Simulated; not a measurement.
Initial-state core-level shifts of neutral californium when its valence configuration changes from [Rn] 5f10 7s2. Calculated with a radial shooting solver on a logarithmic mesh with Libxc functionals: scalar-relativistic Kohn-Sham, PBE, spin-polarised, spherical densities, finite nucleus; open shells are filled with parallel spins first (spin-orbit coupling, left out, can overturn this in heavy ions); Fermi nuclear charge, rms radius 5.84 fm (estimated from 0.836 A^(1/3) + 0.57 fm). Shifts are changes of the shell-averaged eigenvalues in eV (positive: less bound); the change of the density at the nucleus, which sets a Mossbauer isomer shift, is in e/bohr^3, on a base of 1.149e+07.

| valence | 1s | 2s | 5d | 6s | density at nucleus |
|---|---|---|---|---|---|
| 5f9 7s2 7p1 | -7.601 | -7.860 | -7.749 | -6.434 | +269 |
| 5f10 7s1.5 7p0.5 | -0.854 | -0.848 | -0.849 | -0.869 | -88 |
| 5f9.5 6d0.5 7s2 | -2.462 | -2.568 | -2.521 | -1.866 | +95 |
| 5f10 7s1 7p1 | -1.578 | -1.567 | -1.570 | -1.608 | -189 |
| 5f9 6d1 7s2 | -4.911 | -5.134 | -5.006 | -3.600 | +193 |
| 5f7 6d3 7s2 | -15.136 | -15.919 | -15.125 | -10.009 | +604 |
| 5f10 6d0.5 7s1.5 | +0.178 | +0.193 | +0.208 | +0.255 | -105 |
| 5f10 6d2 | +0.429 | +0.491 | +0.544 | +0.697 | -418 |

Cost: 9 timed runs behind this took 0.46 to 0.51 s of wall time each (median 0.48 s), on one thread (processor not recorded).
